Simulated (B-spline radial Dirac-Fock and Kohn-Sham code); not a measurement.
# Elastic scattering of 10 keV electrons by neutral roentgenium

Calculated with an atomic code on a B-spline grid, using relativistic (Dirac) partial waves in the static field of the Dirac-Fock atom with Furness-McCarthy exchange, without polarisation or absorption potentials.

Input of the calculation (task.json; shells as n, l, electrons):

```json
{"items": [{
  "Z": 111,
  "q": 0,
  "cfg": [[1, 0, 2], [2, 0, 2], [2, 1, 6], [3, 0, 2], [3, 1, 6], [3, 2, 10], [4, 0, 2], [4, 1, 6], [4, 2, 10], [4, 3, 14], [5, 0, 2], [5, 1, 6], [5, 2, 10], [5, 3, 14], [6, 0, 2], [6, 1, 6], [6, 2, 10], [7, 0, 1]],
  "A": 282,
  "rrms": 6.0522,
  "do": "elastic",
  "energies": [[10000, 0]],
  "theta": [0, 1, 2, 3, 5, 7, 10, 15, 20, 25, 30, 40, 50, 60, 70, 80, 90, 100, 110, 120, 130, 140, 150, 160, 170, 180]
}]}
```

Run with: `python xray2_run.py task.json out`

| θ (°) | dσ/dΩ (a₀²/sr) | Sherman function |
| --- | --- | --- |
| 0 | 312 | 0.000 |
| 1 | 263 | 0.000 |
| 2 | 170 | 0.000 |
| 3 | 95.9 | 0.000 |
| 5 | 30.0 | 0.001 |
| 7 | 11.6 | 0.001 |
| 10 | 4.06 | 0.000 |
| 15 | 1.28 | -0.007 |
| 20 | 0.585 | -0.012 |
| 25 | 0.312 | -0.002 |
| 30 | 0.183 | 0.026 |
| 40 | 0.0793 | 0.077 |
| 50 | 0.0418 | -0.008 |
| 60 | 0.0277 | -0.182 |
| 70 | 0.0227 | -0.198 |
| 80 | 0.0196 | -0.026 |
| 90 | 0.0155 | 0.217 |
| 100 | 0.0104 | 0.458 |
| 110 | 0.00596 | 0.549 |
| 120 | 0.00429 | 0.003 |
| 130 | 0.00664 | -0.523 |
| 140 | 0.0129 | -0.459 |
| 150 | 0.0215 | -0.308 |
| 160 | 0.0303 | -0.185 |
| 170 | 0.0368 | -0.086 |
| 180 | 0.0391 | 0.000 |

The total elastic cross section is 3.91 a₀², the first transport cross section 0.242 a₀² and the second, weighted with (3/2) sin²θ, 0.348 a₀². The mean deflection is ⟨1 − cos θ⟩ = 0.0618, and 1.9 % of the collisions scatter beyond 90°.

On this grid of angles the cross section has a minimum near 120°.
